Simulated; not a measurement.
Values are calculated unless marked as measured or tabulated.
The chromium ion Cr2+, configuration [Ar] 3d3.75 4f0.25 (fractional occupations, a model configuration).

Level of theory: non-relativistic Kohn-Sham, revTPSS, spin-polarised, spherical densities, point nucleus; open shells are filled with parallel spins first; meta-GGA in the generalised Kohn-Sham scheme (a radial shooting solver on a logarithmic mesh with Libxc functionals).

Energy parts (hartree):
| part | energy |
|---|---|
| total | -1043.07912 |
| kinetic | 1042.22020 |
| electron-nucleus | -2459.50870 |
| Hartree | 421.94722 |
| exchange-correlation | -47.73783 |

Orbitals (lengths in bohr, moments of r in powers of bohr):
orbital  occ.  eigenvalue (hartree)     <r^2>
1s down     1             -215.8066  0.005516
1s up       1             -215.8063  0.005516
2s up       1             -25.19737    0.1033
2s down     1             -25.14946    0.1029
2p up       3             -21.47197   0.08400
2p down     3             -21.43039   0.08362
3s up       1              -3.64145    0.9398
3s down     1              -3.49436    0.9443
3p up       3              -2.60537     1.071
3p down     3              -2.45294     1.084
3d up    3.75              -0.98665     1.733
3d down     0              -0.83790     1.928
4s up       0              -0.72820     7.884
4p up       0              -0.53135     11.24
4f up    0.25              -0.18501     55.37

The highest occupied level is 4f up at -5.035 eV. The configuration is held as typed, so some empty levels lie below it. Spin moment in Bohr magnetons: 4.

The calculation behind this needed 0.22 s of wall time on one thread of Arm Neoverse V2. The host was shared, so the time is rough.
